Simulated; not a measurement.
An input meant for the cluster InGaN₂ (charge 0, singlet; scaled by 0.92).

```yaml
crystal:
  periodic: [false, false, false]
  atoms:
    - {symbol: Ga, position_ang: [-0.000905, 1.989123, -0.140848]}
    - {symbol: In, position_ang: [0.000956, -2.111036, 0.149483]}
    - {symbol: N, position_ang: [-0.550156, 0.050508, -0.148340]}
    - {symbol: N, position_ang: [0.550113, 0.071405, 0.139705]}
basis:
  gaussian: {orbitals: def2-TZVPP, final_grid: {core_spheres: 1, valence_spheres: 1, degree: 5}}
hamiltonian: {xc: {name: r2SCAN}}
scf: {omitted_lower_state_checks: [starts]}
output: {forces: true}
```

```sh
$ dft run in.yaml --threads 2 --pin off --events-out ev --progress --plain --max-ram 4352MiB
```

Output, abridged:

```
Functional definition: r2SCAN
1066 factors; their error is unknown
mean field evaluation 1: about -60521.8061 eV, gradient 6.7e1 eV
mean field evaluation 2: about -60386.6893 eV, gradient 2.0e2 eV
mean field evaluation 4: about -60530.6527 eV, gradient 2.4e1 eV
mean field evaluation 8: about -60504.1643 eV, gradient 2.2e2 eV
mean field evaluation 16: about -60548.2075 eV, gradient 9.2e-1 eV
mean field -60548.20926945 eV, -2225.1056496018 hartree, gradient 7.4e-5 eV, S^2 0.000000; 0 other end points of the search recorded, 0 dependent functions left out
reference -60548.20929962 eV, -2225.1056507107 hartree; 33, 33 occupied and 127, 127 virtual orbitals, 1066 factors
Total energy: -60548.20929962 eV, -2225.1056507107 hartree
Atom 0 at    -0.000905     1.989123    -0.140848 Å, force    -0.001510     3.089183    -0.218780 eV/Å
Atom 1 at     0.000956    -2.111036     0.149483 Å, force    -0.005981    12.830666    -0.908617 eV/Å
Atom 2 at    -0.550156     0.050508    -0.148340 Å, force    28.534039    -7.418300     8.032806 eV/Å
Atom 3 at     0.550113     0.071405     0.139705 Å, force   -28.526548    -8.501549    -6.905409 eV/Å
Dipole moment:     0.000189    -0.427301     0.030257 e Å
Checks for a lower state left out: starts
```

Problem. Something in this input is off. What?

Solution. The integration grid is far too coarse. The calculation finished and met its thresholds. The result belongs to that input, not to the species as meant.

Timing: the calculation behind this (4 atoms in its input) took 2.5 s on 2 threads of Intel Xeon Platinum 8488C. The host was shared, and the program was a development build.
